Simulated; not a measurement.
Reactions of `C=CCCCC`.

Program: an electronic-structure code. Geometries: PBE0-D4/def2-TZVP. ΔE: electronic, gas phase. CBS: MP2 limit from def2 TZ/QZ plus the TZ coupled-cluster correction, frozen cores. This one scheme is used for every species. DFT in def2-TZVPP. Each species was taken in one conformer, which may not be the lowest.

```csv
reaction,HF/CBS(def2) (eV),PBE0-D4 (eV)
`C=CCCCC` + `CC` → `C=CCCCCC` + CH₄,0.02,-0.06
`C=CCCCC` + `NCF` → `C=CNCF` + `CCCC`,0.04,0.02
`C=CCCCC` + H₂S → `CCCS` + `C=CC`,0.03,0.05
`C=CCCCC` + `C[Si](O)(F)Cl` → `CCO[Si](C)(F)Cl` + `C=CCC`,0.24,0.39
`C=CCCCC` + H₂ → `C=CCC` + `CC`,-0.93,-0.65
`C=CCCCC` + `OCCO` → `COCCO` + `C=CCCC`,0.19,0.37
`C=CCCCC` + `BS` → `CCCBS` + `C=CC`,-0.38,-0.47
`C=CCCCC` + `FC(F)(F)S` → `C=CCSC(F)(F)F` + `CCC`,-0.03,-0.06
`C=CCCCC` + `OCF` → `C=CCOCF` + `CCC`,0.20,0.38
`C=CCCCC` + `[OH][AlH][OH]` → `C=C[O][AlH][OH]` + `CCCC`,0.13,0.25
```

Task: Give the CCSD(T)/CBS values in the same order. (An estimate is asked.)

Result: Computed: -0.08, 0.11, 0.09, 0.43, -0.61, 0.39, -0.41, -0.04, 0.39, 0.35 eV.

Largest T1 diagnostic: 0.015, for `BS`.

Wall times of runs on species here: PBE0-D4/def2-TZVP vibrational analysis (14 runs), 0.15 s to 3.1 min each. They ran on 2 to 4 threads of various AMD EPYC, Arm Neoverse and Intel Xeon processors (where recorded). Some shared hosts; development build.
